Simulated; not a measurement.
C₃H₈OZn, singlet: at a first-order saddle point.

in.yaml

```yaml
crystal:
  periodic: [false, false, false]
  atoms:
    - {symbol: Zn, position_ang: [-0.513889, 0.024024, -0.311527]}
    - {symbol: C, position_ang: [1.224563, -0.469791, 0.820760]}
    - {symbol: C, position_ang: [-2.009060, -0.968159, -1.058561]}
    - {symbol: O, position_ang: [-0.074592, 1.976444, -0.340770]}
    - {symbol: C, position_ang: [0.966170, 1.641515, 0.314881]}
    - {symbol: H, position_ang: [0.690958, -0.895912, 1.677513]}
    - {symbol: H, position_ang: [1.513235, -1.281770, 0.142343]}
    - {symbol: H, position_ang: [2.148054, -0.036935, 1.197674]}
    - {symbol: H, position_ang: [-2.938593, -0.413722, -0.915465]}
    - {symbol: H, position_ang: [-2.109185, -1.950422, -0.593394]}
    - {symbol: H, position_ang: [-1.860691, -1.109105, -2.131882]}
    - {symbol: H, position_ang: [1.940666, 1.625308, -0.191921]}
    - {symbol: H, position_ang: [1.022463, 1.858325, 1.390350]}
basis:
  gaussian: {orbitals: def2-TZVPP}
hamiltonian: {xc: pbe}
correlation: {method: rpa, frozen_orbitals: {C: 1, H: 0, O: 1, Zn: 9}}
```

Command:

```bash
dft run in.yaml --threads 4 --pin off --events-out ev --progress --plain --max-ram 66560MiB --backend cpu
```

Output of the program:

```
Functional definition: PBE
  name "PBE"
  cite "Perdew, Burke & Ernzerhof, Phys. Rev. Lett. 77, 3865 (1996) doi:10.1103/PhysRevLett.77.3865"
  parent pbe
  parameter kappa = 0.804
  parameter beta = 0.06672455060314922
  exchange = pbe_x(kappa = kappa, mu = beta*pi^2/3)
  correlation = pbe_c(beta = beta)
1818 factors; integrals over basis functions are off by at most 1.2e-3 eV
mean field evaluation 1: about -53667.0702 eV, gradient 1.3e2 eV
mean field evaluation 2: about -53667.0648 eV, gradient 1.3e2 eV
mean field evaluation 4: about -53688.4736 eV, gradient 5.4e1 eV
mean field evaluation 8: about -53694.9381 eV, gradient 1.4e0 eV
mean field evaluation 16: about -53694.9422 eV, gradient 4.1e-4 eV
mean field evaluation 32: about -53689.4173 eV, gradient 4.8e1 eV
mean field -53694.94221485 eV, -1973.2527306567 hartree, gradient 3.0e-6 eV, S^2 0.000000; 2 other end points of the search recorded, 0 dependent functions left out
13 core orbitals not correlated: weight in the atoms' cores, before any rotation towards them, 1.000 or more for the frozen orbitals, at most 0.000 for the correlated occupied ones
reference -53628.96866163 eV, -1970.8282472945 hartree; 19, 19 occupied and 268, 268 virtual orbitals, 1818 factors
Total energy: -53681.58311634 eV, -1972.7617928416 hartree
```

The lines “mean field evaluation” count trial sets of orbitals through the whole run, from several starts and some on an approximate energy, so they need not fall steadily or lie above the final value.

Time: 8.5 s of wall clock on 4 CPU threads of an AMD EPYC 7R13; the host was shared. Peak host memory: 0.93 GiB.
